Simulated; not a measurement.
Pa XI, 81 electrons, occupied as [Hg] 6p1 (the NIST ground configuration).

All-electron calculation, non-relativistic Kohn-Sham, TPSS, spin-polarised, spherical densities, point nucleus; open shells are filled with parallel spins first (spin-orbit coupling, left out, can overturn this in heavy ions); meta-GGA in the generalised Kohn-Sham scheme; relativity is left out, which matters for an element this heavy. Program: a radial shooting solver on a logarithmic mesh with Libxc functionals.

Energy parts (eV):
total: -679948.61
kinetic: 679818.52
electron-nucleus: -1601728.81
Hartree: 253444.60
exchange-correlation: -11482.92

Orbitals (lengths in bohr, moments of r in powers of bohr; r(max) is where P^2 peaks):
[
 {"orbital": "1s up", "occ.": "1", "eigenvalue (eV)": "-98385.24", "r(max)": "0.01103"},
 {"orbital": "1s down", "occ.": "1", "eigenvalue (eV)": "-98385.18", "r(max)": "0.01103"},
 {"orbital": "2s up", "occ.": "1", "eigenvalue (eV)": "-17131.20", "r(max)": "0.05970"},
 {"orbital": "2s down", "occ.": "1", "eigenvalue (eV)": "-17131.18", "r(max)": "0.05970"},
 {"orbital": "2p up", "occ.": "3", "eigenvalue (eV)": "-16567.00", "r(max)": "0.04623"},
 {"orbital": "2p down", "occ.": "3", "eigenvalue (eV)": "-16566.96", "r(max)": "0.04623"},
 {"orbital": "3s up", "occ.": "1", "eigenvalue (eV)": "-4402.423", "r(max)": "0.1615"},
 {"orbital": "3s down", "occ.": "1", "eigenvalue (eV)": "-4402.395", "r(max)": "0.1615"},
 {"orbital": "3p up", "occ.": "3", "eigenvalue (eV)": "-4128.111", "r(max)": "0.1513"},
 {"orbital": "3p down", "occ.": "3", "eigenvalue (eV)": "-4128.072", "r(max)": "0.1513"},
 {"orbital": "3d up", "occ.": "5", "eigenvalue (eV)": "-3617.547", "r(max)": "0.1181"},
 {"orbital": "3d down", "occ.": "5", "eigenvalue (eV)": "-3617.508", "r(max)": "0.1181"},
 {"orbital": "4s up", "occ.": "1", "eigenvalue (eV)": "-1205.830", "r(max)": "0.3526"},
 {"orbital": "4s down", "occ.": "1", "eigenvalue (eV)": "-1205.786", "r(max)": "0.3526"},
 {"orbital": "4p up", "occ.": "3", "eigenvalue (eV)": "-1079.693", "r(max)": "0.3495"},
 {"orbital": "4p down", "occ.": "3", "eigenvalue (eV)": "-1079.640", "r(max)": "0.3495"},
 {"orbital": "4d up", "occ.": "5", "eigenvalue (eV)": "-845.4614", "r(max)": "0.3373"},
 {"orbital": "4d down", "occ.": "5", "eigenvalue (eV)": "-845.3992", "r(max)": "0.3373"},
 {"orbital": "4f up", "occ.": "7", "eigenvalue (eV)": "-522.4672", "r(max)": "0.2875"},
 {"orbital": "4f down", "occ.": "7", "eigenvalue (eV)": "-522.3974", "r(max)": "0.2875"},
 {"orbital": "5s up", "occ.": "1", "eigenvalue (eV)": "-366.9366", "r(max)": "0.7280"},
 {"orbital": "5s down", "occ.": "1", "eigenvalue (eV)": "-366.7667", "r(max)": "0.7282"},
 {"orbital": "5p up", "occ.": "3", "eigenvalue (eV)": "-318.2875", "r(max)": "0.7505"},
 {"orbital": "5p down", "occ.": "3", "eigenvalue (eV)": "-318.1043", "r(max)": "0.7507"},
 {"orbital": "5d up", "occ.": "5", "eigenvalue (eV)": "-233.1783", "r(max)": "0.8055"},
 {"orbital": "5d down", "occ.": "5", "eigenvalue (eV)": "-232.9153", "r(max)": "0.8054"},
 {"orbital": "6s up", "occ.": "1", "eigenvalue (eV)": "-151.3153", "r(max)": "1.466"},
 {"orbital": "6s down", "occ.": "1", "eigenvalue (eV)": "-149.6591", "r(max)": "1.461"},
 {"orbital": "6p up", "occ.": "1", "eigenvalue (eV)": "-134.1579", "r(max)": "1.557"},
 {"orbital": "6p down", "occ.": "0", "eigenvalue (eV)": "-132.5011", "r(max)": "1.553"}
]

The highest occupied level is 6p up at -134.16 eV. Spin moment in Bohr magnetons: 1. Virial ratio -V/T = 2.00019. The spin density at the nucleus is -0.844 e/bohr^3 (1s -0.070, 2s 0.040, 3s 0.067, 4s 0.058, 5s 0.137, 6s -1.077). Summed over all electrons, <r^2> = 27.57 bohr^2, which gives a Langevin (diamagnetic) susceptibility term of -21.8 x 10^-6 cm^3/mol.

Time and hardware: the calculation behind this needed 0.31 s of wall time on one thread (processor not recorded).
